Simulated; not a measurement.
Consider the formal exchange of groups at a Ge–O bond: `[NH2][GeH2][O]BF` + `BC` → `B[CH2][GeH2][NH2]` + `OBF`.

Isolated molecules relaxed with PBE0-D4/def2-TZVP; ΔE leaves out vibrations. CCSD(T)/CBS adds triple-zeta CCSD(T) − MP2 to the extrapolated MP2 energy (def2 sets, frozen cores). This one scheme is used for every species. Functionals use def2-TZVPP. For Ge outer-core shells are correlated without core-valence functions, which leaves a few kJ/mol of doubt a bond. Scalar relativity is left out up to krypton. Each species was taken in one conformer, which may not be the lowest.

```csv
level,ΔE (kJ/mol)
ωB97M-V,40.3
PBE0,34.7
MP2/def2-TZVPP,36.9
SCS-MP2/def2-QZVPP,43.9
```

**Question.** What does CCSD(T)/CBS give? (Estimate.)

**Answer.** Computed: +36.3 kJ/mol. The listed levels differ from it by 4.0, -1.6, 0.6, 7.6 kJ/mol.

Largest T1 diagnostic among the species: 0.013.

The D4 term adds −4.0 kJ/mol with B3LYP and −2.1 kJ/mol with PBE0; it sums over pairs of atoms, weighted by their polarisabilities, and B3LYP, whose exchange is more repulsive, gets the larger term. In def2-TZVPP, CCSD(T) changes the Hartree–Fock value by −27.5 kJ/mol (the triples alone add −3.2 kJ/mol) and MP2 changes it by −29.4 kJ/mol.

B3LYP here is the variant with VWN-RPA as its local correlation; programs differ in this.

CCSD(T)/CBS has its own doubt, a few kJ/mol and more with outer-core shells, so smaller differences from it don't rank the levels.

Wall times of runs on species here (5 to 12 atoms): PBE0-D4/def2-TZVPP single point (4 runs), 1.3 to 3.2 s each; wB97M-V/def2-TZVPP single point (4 runs), 3.8 to 13 s each; PBE0-D4/def2-TZVP vibrational analysis (3 runs), 33 s to 2.2 min each; CCSD(T)/def2-TZVPP single point (4 runs), 7 s to 3.4 min each. They ran on 2 to 4 threads of Arm Neoverse V1 or Arm Neoverse V2 (where recorded). Some hosts were shared with other jobs. The program was a development build.
